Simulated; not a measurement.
Results of a calculation; reference values are marked as such.
Q: These are the eigenvalues of the occupied orbitals of an atom or ion with whole-number occupations (hartree). Level of theory: Dirac Kohn-Sham, PBEsol, spin-unpolarised, spherical densities, finite nucleus; Fermi nuclear charge, rms radius of each element as measured or else 0.836 A^(1/3) + 0.57 fm (a radial shooting solver on a logarithmic mesh with Libxc functionals).

| orbital | eigenvalue |
|---|---|
| 1s1/2 | -5920.768 |
| 2s1/2 | -1169.133 |
| 2p1/2 | -1135.402 |
| 2p3/2 | -857.3096 |
| 3s1/2 | -309.5314 |
| 3p1/2 | -293.4470 |
| 3p3/2 | -227.2131 |
| 3d3/2 | -201.9573 |
| 3d5/2 | -189.7629 |
| 4s1/2 | -87.15614 |
| 4p1/2 | -79.49204 |
| 4p3/2 | -61.11509 |
| 4d3/2 | -49.08689 |
| 4d5/2 | -45.92953 |
| 4f5/2 | -30.08669 |
| 4f7/2 | -29.18454 |
| 5s1/2 | -23.28781 |
| 5p1/2 | -20.00144 |
| 5p3/2 | -15.00128 |
| 5d3/2 | -10.18926 |
| 5d5/2 | -9.45405 |
| 6s1/2 | -5.97707 |
| 6p1/2 | -4.87585 |
| 5f5/2 | -3.95712 |
| 6p3/2 | -3.89535 |
| 5f7/2 | -3.82303 |
| 7s1/2 | -2.27936 |

Which element is it, and in what charge state? The configuration may be excited. Open shells, if any, are shared by 2j + 1.

A: Z = 105, dubnium, charge +6: Db6+ in [Rn] 5f12 7s1. The list shows which subshells hold electrons but not how many an open one holds; the 1s level, -5920.8 hartree, gives Z - s = 108.8 by -(Z - s)^2/2, which with screening and relativity narrows Z to a few neighbours, and the depths of the outer levels then fix element, charge and occupations together.

Cost: the calculation behind this took 0.26 s (wall time) on one thread (processor not recorded).
